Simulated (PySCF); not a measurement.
The vertical singlet excitations below were computed for one of the candidates. Method used: PySCF, TDDFT wB97X-D/def2-SVPD, vertical, gas phase, core orbitals frozen in the response. Geometries: GFN2-xTB, one conformer each.

```csv
state,ν̃ (cm⁻¹),f,"main configurations (H = HOMO, L = LUMO)"
S1,42460,0.128,"H→L (68%), H→L+3 (13%), H→L+4 (12%)"
S2,47230,0.0003,"H→L+1 (60%), H→L+5 (16%), H→L+10 (11%)"
S3,50490,0.087,"H→L+2 (44%), H→L+4 (33%), H→L (13%)"
S4,51350,0.053,"H→L+3 (63%), H→L+4 (10%)"
S5,51860,0.0037,"H→L+7 (35%), H→L+1 (29%), H→L+5 (27%)"
S6,54610,0.049,"H→L+2 (29%), H→L+4 (28%), H→L+3 (15%)"
S7,58610,0.047,"H→L+6 (61%), H→L+9 (15%)"
S8,59740,0.0056,"H→L+9 (44%), H→L+2 (14%), H→L+6 (14%)"
```

Triplets computed (Tamm–Dancoff): 4.69, 5.63, 5.70 eV.

Orbital energies (eV): HOMO-3 -11.47, HOMO-2 -10.43, HOMO-1 -10.34, HOMO -7.06, LUMO 2.14, LUMO+1 2.64, LUMO+2 2.82.

Task: Which structure fits? All have the formula C6H13P.
A. `C=C(C)PCCC`
B. `CCP1CCCC1`
C. `C1CCCPCC1`
D. `C=P(C)(C)C1CC1`
E. `[C@H]1(CC[C@H](P1)C)C`

Result: D. Its S1, at 5.26 eV, is the lowest among the candidates; the nearest of the others has S1 at 6.10 eV. S1 is HOMO→LUMO (68%), HOMO→LUMO+3 (13%), HOMO→LUMO+4 (12%). Löwdin shares by element: HOMO carbon 54% or more, phosphorus 17%, hydrogen 14% or more; LUMO carbon 30% or more, hydrogen 10% or more (atoms not listed hold the other 60%). At the same level the other candidates give, for their lowest levels:
- `C1CCCPCC1`: 6.62 eV (f 0.058); 6.69 eV (f 0.080); 7.25 eV (f 0.130); 7.69 eV (f 0.072); 8.06 eV (f 0.002); T1 5.61 eV; HOMO -8.49, LUMO 2.28 eV
- `C[C@@H]1CC[C@@H](C)P1`: 6.40 eV (f 0.057); 6.49 eV (f 0.063); 7.49 eV (f 0.130); 7.66 eV (f 0.028); 7.85 eV (f 0.019); T1 5.40 eV; HOMO -8.60, LUMO 2.23 eV
- `CCP1CCCC1`: 6.34 eV (f 0.069); 6.54 eV (f 0.076); 6.92 eV (f 0.049); 7.31 eV (f 0.119); 7.63 eV (f 0.009); T1 5.39 eV; HOMO -8.18, LUMO 2.38 eV
- `C=C(C)PCCC`: 6.10 eV (f 0.207); 6.31 eV (f 0.046); 6.69 eV (f 0.058); 7.25 eV (f 0.003); 7.31 eV (f 0.138); T1 4.30 eV; HOMO -8.36, LUMO 1.91 eV

The values belong to the conformer `[CH2:1]=[P:2]([CH3:3])([CH3:4])[CH:5]1[CH2:6][CH2:7]1`: C1–P2–C5–C6 -33°.

Run times: 5 timed runs behind this (TDDFT wB97X-D/def2-SVPD; inputs of 20 atoms) took 53 to 70 s of wall time each (median 57 s), on one thread of various Arm Neoverse and Intel Xeon processors (where recorded). Some hosts were shared with other jobs, which can slow a run.
